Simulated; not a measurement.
The numbers below are computed, except where a source is named.
Isoelectronic series with 16 electrons, each ion in its NIST ground configuration. Code: a radial shooting solver on a logarithmic mesh with Libxc functionals. Model: scalar-relativistic Kohn-Sham, PBE, spin-polarised, spherical densities, point nucleus; open shells are filled with parallel spins first (spin-orbit coupling, left out, can overturn this in heavy ions). Total energies (hartree) and mean radii <r> (bohr):

ion    configuration  E (hartree)  3p down   3p up  3s down   3s up
Fm84+   [Ne] 3s2 3p4  -25067.4712   0.1264  0.1263   0.1228  0.1227
Md85+   [Ne] 3s2 3p4  -25680.3004   0.1248  0.1247   0.1209  0.1209
No86+   [Ne] 3s2 3p4  -26304.9866   0.1232  0.1232   0.1191  0.1190
Lr87+   [Ne] 3s2 3p4  -26941.8849   0.1217  0.1217   0.1172  0.1172
Rf88+   [Ne] 3s2 3p4  -27591.3754   0.1202  0.1202   0.1155  0.1154
Db89+   [Ne] 3s2 3p4  -28253.8653   0.1188  0.1187   0.1137  0.1137
Sg90+   [Ne] 3s2 3p4  -28929.7922   0.1173  0.1173   0.1120  0.1119
Bh91+   [Ne] 3s2 3p4  -29619.6271   0.1159  0.1159   0.1102  0.1102
Hs92+   [Ne] 3s2 3p4  -30323.8790   0.1146  0.1145   0.1085  0.1085
Mt93+   [Ne] 3s2 3p4  -31043.0986   0.1132  0.1132   0.1069  0.1068
Ds94+   [Ne] 3s2 3p4  -31777.8837   0.1119  0.1118   0.1052  0.1052

Cost: 11 timed runs behind this took 0.12 to 0.13 s of wall time each (median 0.12 s), on one thread (processor not recorded).
